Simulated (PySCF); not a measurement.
How PBE and PBE0 compare on the dipole moment of molecules with a metal or metalloid centre.

Values in D, from PySCF. Where two bases are given, the first is that of PBE. PBE0 is a level with its own limits.

```tsv
system	basis	PBE	PBE0	PBE − PBE0
[OH][Al]([OH])[O][Ge]([Cl])([Cl])[Cl] singlet	def2-TZVP	0.94	0.99	-0.05
Sn(Me)(OH)(NH2)2 singlet	def2-TZVP	1.23	1.30	-0.07
B(Me)(Vi)(OEt) singlet	def2-SVP	1.48	1.48	0.00
Ge(H)2(Et)(Vi) singlet	def2-TZVP	0.75	0.72	0.02
Sn(Br)2(OH)2 singlet	def2-TZVP	1.66	1.69	-0.03
Ge(Et)(Vi)2(NH2) singlet	def2-SVP	0.73	0.81	-0.07
Zn(Et)(OMe) singlet	def2-TZVP	1.66	1.72	-0.07
Cl[SiH2][SiH2][GeH3] singlet	def2-TZVP	1.34	1.42	-0.09
C[N]([SiH3])[GeH3] singlet	def2-TZVP	0.84	0.84	0.00
Te(Me)(iPr) singlet	def2-TZVP	1.43	1.48	-0.05
Si(All)(F)(H)2 singlet	def2-TZVP	1.41	1.50	-0.09
Si(GeH3)(H)2(OH) singlet	def2-TZVP	1.10	1.13	-0.03
C[Si](O)(O)/C=C/[Si](O)(O)O singlet	def2-SVP	0.68	0.75	-0.07
Sn(F)(Br)(OH)2 singlet	def2-TZVP	1.65	1.68	-0.03
B(Et)(Vi)(OEt) singlet	def2-SVP	1.47	1.53	-0.06
In(Cl)2(Ph) singlet	def2-TZVP	4.45	4.46	-0.02
C[Si](C)(C)C#C[SiH2]F singlet	def2-SVP	2.32	2.39	-0.07
Si(CF3)2(Cl)(F) singlet	def2-TZVP	0.83	0.97	-0.14
Sn(Me)(Vi)(OH)2 singlet	def2-TZVP	1.42	1.54	-0.12
Ge(F)(Cl)2(Br) singlet	def2-TZVP	1.01	1.08	-0.08
Be(Cl)(OSiH3) singlet	def2-TZVP	1.00	1.06	-0.05
Cl[SiH](Cl)/C=C/[SiH](Cl)Cl singlet	def2-TZVP	0.00	0.00	0.00
Te(F)2 singlet	def2-TZVP	2.76	3.01	-0.25
c1ccc([SiH2]c2nccs2)cc1 singlet	def2-SVP	0.91	0.91	0.00
```

The mean difference from PBE0 is -0.06 D (median -0.06) and the mean absolute one 0.06 D (median 0.06); PBE lies above in 3 and below in 21 of 24 cases. It is closest for Cl[SiH](Cl)/C=C/[SiH](Cl)Cl singlet (0.00), c1ccc([SiH2]c2nccs2)cc1 singlet (0.00), C[N]([SiH3])[GeH3] singlet (0.00) and furthest off for Te(F)2 singlet (-0.25), Si(CF3)2(Cl)(F) singlet (-0.14), Sn(Me)(Vi)(OH)2 singlet (-0.12).
